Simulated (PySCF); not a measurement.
Isomers of C5H13PSSi. Method used: PBE0-D3(BJ)/def2-SVP geometry optimisation, gas phase (PySCF). One conformer each; no zero-point energy, no entropy. No frequencies were run at this level. Point groups hold within 0.08 Å.

Task: Rank from lowest to highest electronic energy at this level (kcal/mol).
A. `[SiH3:1][CH2:2][P:3]1[CH2:4][CH2:5][S:6][CH2:7][CH2:8]1` with Si1–C2–P3–C4 -73°, C2–P3–C4–C5 -164°, P3–C4–C5–S6 69°, C4–C5–S6–C7 -60°, C5–S6–C7–C8 60°
B. `[CH3:1][SiH2:2][P:3]1[CH2:4][CH2:5][S:6][CH2:7][CH2:8]1` with C1–Si2–P3–C4 -72°, Si2–P3–C4–C5 -162°, P3–C4–C5–S6 69°, C4–C5–S6–C7 -61°, C5–S6–C7–C8 61°

Result: B (0.0), A (9.9).

```tsv
SMILES	E (Eh)	E rel (kcal/mol)	dipole (D)	point group	A, B, C (MHz)
C[SiH2]P1CCSCC1	-1226.34045	0.0	1.25	C1	2584, 652.4, 575.6
[SiH3]CP1CCSCC1	-1226.32470	9.9	1.03	C1	2803, 606.9, 535.5
```

Task: How do the relative energies change in single points at PBE0/pcSseg-1 (no added dispersion term) on the same geometries?

Result: 
```
         SMILES  PBE0-D3(BJ)/def2-SVP (kcal/mol)  PBE0/pcSseg-1 (kcal/mol)  shift
C[SiH2]P1CCSCC1                              0.0                       0.0    0.0
[SiH3]CP1CCSCC1                              9.9                      10.1   +0.2
```

Each column counts from its own lowest isomer. The order is unchanged; the largest shift is 0.2 kcal/mol.

Task: As an exercise, what shares would exp(−E/RT) give at 1000 K from these electronic energies alone (no entropy, no degeneracies)?

Result: RT = 1.987 kcal/mol: C[SiH2]P1CCSCC1 99.3 %, [SiH3]CP1CCSCC1 0.7 %.

Wall times with 21 atoms in the input: PBE0/pcSseg-1 NMR shielding (2 runs), 34 to 44 s each; PBE0-D3(BJ)/def2-SVP geometry optimisation (2 runs), 67 s to 1.7 min each. They ran on one thread of Arm Neoverse V1 or Intel Xeon 6975P-C. This isn't a like-for-like benchmark. The hosts were shared with other jobs.
